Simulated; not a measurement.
The mean radii <r> (bohr) of the occupied orbitals of an atom or ion are listed with their occupations. Calculated with a radial shooting solver on a logarithmic mesh with Libxc functionals: non-relativistic Kohn-Sham, TPSS, spin-polarised, spherical densities, point nucleus; meta-GGA in the generalised Kohn-Sham scheme.

orbital  occ.      <r>
1s up       1  0.01759
1s down     1  0.01759
2s up       1  0.07382
2s down     1  0.07382
2p up       3  0.06232
2p down     3  0.06232
3s up       1   0.1848
3s down     1   0.1848
3p up       3   0.1757
3p down     3   0.1757
3d up       5   0.1528
3d down     5   0.1528
4s up       1   0.3999
4s down     1   0.3999
4p up       3   0.4012
4p down     3   0.4012
4d up       5   0.4017
4d down     5   0.4017
4f up       7   0.3994
4f down     7   0.3993
5s up       1   0.8599
5s down     1   0.8600
5p up       3   0.9088
5p down     3   0.9082
5d up       5    1.059
5d down     5    1.053
6s up       1    1.982
6s down     1    1.976
6p up       3    2.214

Name the element and its charge. Open shells, if any, are filled with parallel spins first.

Answer. Z = 86, radon, charge +3: Rn3+ in [Hg] 6p3. The 1s radius gives Z: for a bare nucleus <r> = 1.5/Z, 0.01744 bohr for Z = 86, and screening makes it slightly larger (0.01759 here). The occupations add up to 83, and the charge is Z minus that.

The run behind this took 0.37 s on one thread (processor not recorded).
